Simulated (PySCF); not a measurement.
W(CMe)F3 (C[C]#[W]([F])([F])[F], C$_{2}$H$_{3}$F$_{3}$W): shieldings with and without spin–orbit coupling

Cartesian coordinates in Å; atom numbers follow the order of the lines, from 1:
```xyz
9

W    -0.055   -0.022   -1.605
C     0.032   -0.004    0.130
C     0.086    0.010    1.594
H     0.651    0.883    1.959
H    -0.929    0.057    2.020
H     0.575   -0.900    1.978
F     1.743   -0.072   -2.130
F    -0.957    1.570   -2.006
F    -1.013   -1.591   -1.966
```

Calculated values (PySCF integrals, density fitting): GIAO shieldings, PBE0/pcSseg-1 (x2c-TZVPall-2c with s functions decontracted on W), no solvent, finite nuclei, PBE0-D3(BJ)/def2-SVP geometry.

Equivalent atoms are averaged.

Isotropic shieldings, SFX2C-1e:
| atoms | σ (ppm) |
| --- | --- |
| W1 | 701 |
| F7/F8/F9 | 134.8 |
| C2 | -110.5 |
| C3 | 149.4 |
| H4/H5/H6 | 29.01 |

**Question.** Give the shieldings of the two-component calculation and the changes.

**Answer.** 
```tsv
atoms	place against the nearest atom past Zn	spin change	σ, full (ppm)
W1	itself	+3356	4058
F7/F8/F9	bonded	+15.5	150.3
C2	bonded	-51.0	-161.4
C3	2 bonds away	+2.4	151.8
H4/H5/H6	3 bonds away	-3.87	25.14
```

Spin change: spin–orbit X2C less spin-free X2C; at a heavy nucleus it also holds the spin-dependent field terms, which shield all compounds of the element alike (a few ppm at F already). Among H and C the largest spin change is at C2 (bonded): deshielded by 51.0 ppm, so its chemical shift rises against a spin-free estimate.

**Question.** How much does spin–orbit coupling lower the total energy, and what happens to the HOMO–LUMO gap?

**Answer.** With screened-nuclear spin–orbit coupling the energy falls by 323.3 eV, nearly all of it in the cores of the heavy atoms; the gap goes from 5.68 to 5.44 eV.

Time and hardware: of two timed runs behind this (inputs of 9 atoms), the shorter took 92 s of wall time and the longer 6.8 min, on one thread of Arm Neoverse V2. The hosts were shared, so the times are rough.
